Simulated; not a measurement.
Fr II, configuration [Rn]. Method: non-relativistic Kohn-Sham, PBE, spin-polarised, spherical densities, point nucleus; relativity is left out, which matters for an element this heavy; computed with a radial shooting solver on a logarithmic mesh with Libxc functionals.

Normalised radial functions P(r) = r R(r), r in bohr:

r              5p
0.002224   0.0070
0.002589   0.0094
0.00299    0.0123
0.003481   0.0163
0.004052   0.0216
0.004717   0.0284
0.005448   0.0367
0.006342   0.0477
0.007383   0.0618
0.008595   0.0793
0.009926   0.0995
0.01156    0.1252
0.01345    0.1555
0.01566    0.1901
0.01823    0.2281
0.02106    0.2655
0.02451    0.3032
0.02854    0.3344
0.03322    0.3523
0.03837    0.3498
0.04466    0.3184
0.052      0.2500
0.06053    0.1410
0.06991    0.0035
0.08138   -0.1644
0.09474   -0.3297
0.1103    -0.4550
0.1274    -0.4987
0.1483    -0.4325
0.1726    -0.2402
0.201      0.0519
0.2321     0.3591
0.2702     0.6219
0.3146     0.7244
0.3662     0.6039
0.4263     0.2651
0.4923    -0.1882
0.5732    -0.6862
0.6673    -1.0761
0.7768    -1.2669
0.8971    -1.2432
1.044     -1.0486
1.216     -0.7677
1.415     -0.4895
1.635     -0.2810
1.903     -0.1354
2.215     -0.0555
2.579     -0.0190
2.979     -0.0057
3.467     -0.0013
4.037     -0.0002
4.699     0.0000
5.427     0.0000
6.318     0.0000
7.355     0.0000

5p: eigenvalue -140.23 eV, 3 radial nodes at r = 0.0701, 0.196, 0.465 bohr, <r> = 0.885 bohr, 90 % of the charge inside 1.26 bohr.

Run time: the run behind this took 0.67 s on one thread (processor not recorded).
